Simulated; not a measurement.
Question: No LVIII, 45 electrons, occupied as [Kr] 4d8 5s1 (not the ground configuration). All-electron calculation, scalar-relativistic Kohn-Sham, LDA (Slater exchange, Perdew-Wang correlation), spin-unpolarised, spherical densities, point nucleus. Program: a radial shooting solver on a logarithmic mesh with Libxc functionals. Some entries of the table are withheld. Estimate them.

orbital  occ.  eigenvalue (hartree)  r(max) (bohr)  <r^2> (bohr^2)
1s          2             -5639.728       0.006602       0.0001917
2s          2             -1190.474        0.04074        0.002825
2p          6                   (1)        0.03613        0.002706
3s          2             -391.9883         0.1160             (2)
3p          6                   (3)            (4)         0.02005
3d         10             -288.5338        0.09975         0.01675
4s          2             -175.8474         0.2489         0.07272
4p          6             -154.2044         0.2676         0.08398
4d          8             -137.3003         0.2641         0.08460
5s          1             -98.57328            (5)          0.2179

Answer: 
(1) 2p eigenvalue (hartree): -968.2849
(2) 3s <r^2> (bohr^2): 0.01791
(3) 3p eigenvalue (hartree): -331.3611
(4) 3p r(max) (bohr): 0.1216
(5) 5s r(max) (bohr): 0.4522

Run time: the run behind this took 0.15 s on one thread (processor not recorded).
